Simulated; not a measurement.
Reactions of ClH6NOSi2, SMILES `O[SiH2]N[SiH2]Cl`.

Program: an electronic-structure code. Geometries: PBE0-D4/def2-TZVP. ΔE: electronic, gas phase. CCSD(T)/CBS is the MP2 limit (def2-TZVPP, def2-QZVPP) plus CCSD(T) − MP2 in def2-TZVPP, frozen cores. def2 core potentials past Kr. For Br, Sn outer-core shells are correlated without core-valence functions, which leaves a few kJ/mol of doubt a bond. Scalar relativity is left out up to krypton. Each species was taken in one conformer, which may not be the lowest.

**Question.** Order these by ΔE at CCSD(T)/CBS, lowest first. (Best estimate.)
A. `O[SiH2]N[SiH2]Cl` + `C[Si](C)(F)Br` → `C[SiH2]N[SiH2]O` + `C[Si](F)(Cl)Br`
B. `O[SiH2]N[SiH2]Cl` + `CC1CB1O` → `O[SiH](O)N[SiH2]Cl` + `CC1BC1`
C. `O[SiH2]N[SiH2]Cl` + `C=[CH][SnH2][CH3]` → `C=C[SiH2]N[SiH2]O` + `[CH3][SnH2][Cl]`
D. `O[SiH2]N[SiH2]Cl` + `C=NC=O` → `C=N[SiH2]Cl` + `O=CN[SiH2]O`
E. `O[SiH2]N[SiH2]Cl` + `CS[Si](F)(Cl)Cl` → `O[SiH2]S[Si](F)(Cl)Cl` + `CN[SiH2]Cl`

**Answer.** D (-0.22 eV), C (-0.08 eV), B (+0.06 eV), A (+0.19 eV), E (+0.29 eV).

Largest T1 diagnostic: 0.016, for `C=NC=O`.

Wall-clock times of runs on species here: PBE0-D4/def2-TZVP vibrational analysis (9 runs), 74 s to 4 min each. They ran on 2 to 4 threads of various Arm Neoverse and Intel Xeon processors (where recorded). Some shared hosts; development build.
